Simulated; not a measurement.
The californium ion Cf3+, 95 electrons, occupied as [Rn] 5f9. Calculated with a radial shooting solver on a logarithmic mesh with Libxc functionals: Dirac Kohn-Sham, RPBE, spin-unpolarised, spherical densities, point nucleus; open shells are shared between the two j in proportion to 2j + 1.

Radial electron density D(r) = 4 pi r^2 rho(r):

r (bohr)  D(r) (e/bohr)
0.002217          79.61
0.002581          91.60
0.002981          103.5
0.003443          115.5
0.004008          127.9
0.004629          138.6
0.005345          147.6
0.006223          154.4
0.007187          157.8
0.0083            157.9
0.009662          154.5
0.01116           149.1
0.01289           142.9
0.015             138.0
0.01733           137.4
0.02001           142.3
0.0233            153.7
0.0269            168.5
0.03107           182.9
0.03617           191.9
0.04177           190.9
0.04824           180.6
0.05616           165.8
0.06486           157.0
0.07491           160.1
0.0872            174.7
0.1007            188.0
0.1163            187.3
0.1354            166.6
0.1564            139.3
0.1806            122.7
0.2102            126.1
0.2428            138.3
0.2804            138.9
0.3264            117.3
0.377             85.99
0.4354            61.24
0.5069            50.24
0.5854            48.20
0.676             45.24
0.787             37.85
0.9089            29.46
1.05              22.52
1.222             17.18
1.411             13.01
1.63              9.113
1.897             5.479
2.191             2.896
2.531             1.296
2.946            0.4621
3.402            0.1426
3.929           0.03451
4.574          0.005766
5.283         0.0007877

D(r) has 4 maxima, at r = 0.00772, 0.0383, 0.108, 0.263 bohr, and minima at 0.0165, 0.0675, 0.189 bohr, inside which lie 2.12, 10.83, 30.27 electrons.

Time and hardware: the calculation behind this took 0.28 s on one thread (processor not recorded).
